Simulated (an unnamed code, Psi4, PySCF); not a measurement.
C4H11GaO (SMILES CC(C)(C)[O][GaH2]), singlet, at a GFN2-xTB geometry (such geometries of metal compounds can be far from the true shape), atoms displaced at random by about 0.08 Å a coordinate. Base run: HF/STO-3G, gradient (PySCF).

The PySCF input:
```python
from pyscf import gto, scf

mol = gto.Mole()
mol.atom = '''
    Ga    0.463705   -0.314112    1.484634
    H    -0.656933   -0.511579    2.725633
    H     1.887866   -0.699671    1.777316
    O     0.269368   -0.055703   -0.126304
    C    -0.287575    0.236312   -1.291406
    C    -1.338431    1.445017   -0.936703
    C     0.716256    0.776241   -2.089653
    C    -1.076505   -0.769243   -1.798014
    H    -2.010137    1.713242   -1.797011
    H    -0.829544    2.330824   -0.424329
    H    -2.286801    1.106328   -0.104954
    H     1.202086    1.690311   -1.700026
    H     0.306715    1.216345   -3.177171
    H     1.380575    0.195027   -2.413353
    H    -1.865557   -1.218640   -1.197660
    H    -0.231764   -1.618762   -2.230850
    H    -1.492636   -0.520161   -2.835265
'''
mol.basis = 'sto-3g'
mol.charge = 0
mol.spin = 0
mol.verbose = 4
mol.build()

mf = scf.RHF(mol)
mf.kernel()
g = mf.nuc_grad_method()
grad = g.kernel()
```

Programs used: unnamed code, Psi4, PySCF; a row that names a program was run with it.

The coordinate followed is y of atom 17.

The base run was repeated with changes; each row names its change, and settings that it needs were set with it.

```tsv
change	dE/dx (Eh/bohr)	net force (Eh/bohr)
base	-0.003404	0.000000
finite difference step (bohr) = 1e-5; conv_tol = 1e-11	-0.003404	-
conv_tol = 1e-4	-0.003402	0.000000
code = psi4	-0.003401	0.000000
code = unnamed	-0.003403	0.000000
finite difference step (bohr) = 0.05; conv_tol = 1e-11	-0.003378	-
finite difference step (bohr) = 1e-3; conv_tol = 1e-11	-0.003404	-
finite difference step (bohr) = 0.2; conv_tol = 1e-11	-0.002992	-
finite difference step (bohr) = 0.01; conv_tol = 1e-11	-0.003403	-
density fitting = on; auxbasis_response = off	-0.003401	0.001797
finite difference step (bohr) = 1e-4; conv_tol = 1e-11	-0.003404	-
conv_tol = 1e-6	-0.003404	0.000000
```

The net force is zero for an exact gradient.
